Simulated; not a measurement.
Bk2+, 95 electrons, occupied as [Xe] 4f14 5d10 5f9.25 6s1.75 6p6 (fractional occupations, a model configuration). All-electron calculation, Dirac Kohn-Sham, SOGGA, spin-unpolarised, spherical densities, finite nucleus; open shells fill j = l - 1/2 first; Fermi nuclear charge, rms radius 5.82 fm (estimated from 0.836 A^(1/3) + 0.57 fm). Program: a radial shooting solver on a logarithmic mesh with Libxc functionals.

Unscreened Slater integrals over Kohn-Sham orbitals (cm^-1). Large and small components are both included. Empty in this configuration: 7s1/2.

| integral | value |
|---|---|
| F0(5f7/2,5f7/2) | 160530 |
| F2(5f7/2,5f7/2) | 77900 |
| F4(5f7/2,5f7/2) | 50288 |
| F6(5f7/2,5f7/2) | 36721 |
| F0(5f7/2,5f5/2) | 163260 |
| F2(5f7/2,5f5/2) | 79365 |
| F4(5f7/2,5f5/2) | 51288 |
| G2(5f7/2,5f5/2) | 79251 |
| G4(5f7/2,5f5/2) | 51229 |
| G6(5f7/2,5f5/2) | 37432 |
| F0(5f7/2,6p3/2) | 127330 |
| F2(5f7/2,6p3/2) | 55477 |
| G2(5f7/2,6p3/2) | 37163 |
| G4(5f7/2,6p3/2) | 27102 |
| F0(5f7/2,6p1/2) | 142230 |
| G4(5f7/2,6p1/2) | 36362 |
| F0(5f7/2,7s1/2) | 73660 |
| G3(5f7/2,7s1/2) | 5264.8 |
| F0(5f5/2,5f5/2) | 166110 |
| F2(5f5/2,5f5/2) | 80974 |
| F4(5f5/2,5f5/2) | 52402 |
| F0(5f5/2,6p3/2) | 128580 |
| F2(5f5/2,6p3/2) | 55064 |
| G2(5f5/2,6p3/2) | 35639 |
| G4(5f5/2,6p3/2) | 26183 |
| F0(5f5/2,6p1/2) | 143980 |
| G2(5f5/2,6p1/2) | 49742 |
| F0(5f5/2,7s1/2) | 73924 |
| G3(5f5/2,7s1/2) | 4881.6 |
| F0(6p3/2,6p3/2) | 113060 |
| F2(6p3/2,6p3/2) | 61717 |
| F0(6p3/2,6p1/2) | 121330 |
| G2(6p3/2,6p1/2) | 61257 |
| F0(6p3/2,7s1/2) | 70899 |
| G1(6p3/2,7s1/2) | 9636.7 |
| F0(6p1/2,6p1/2) | 132650 |
| F0(6p1/2,7s1/2) | 72393 |
| G1(6p1/2,7s1/2) | 5269.3 |
| F0(7s1/2,7s1/2) | 58886 |

The calculation behind this took 0.2 s of wall time on one thread (processor not recorded).
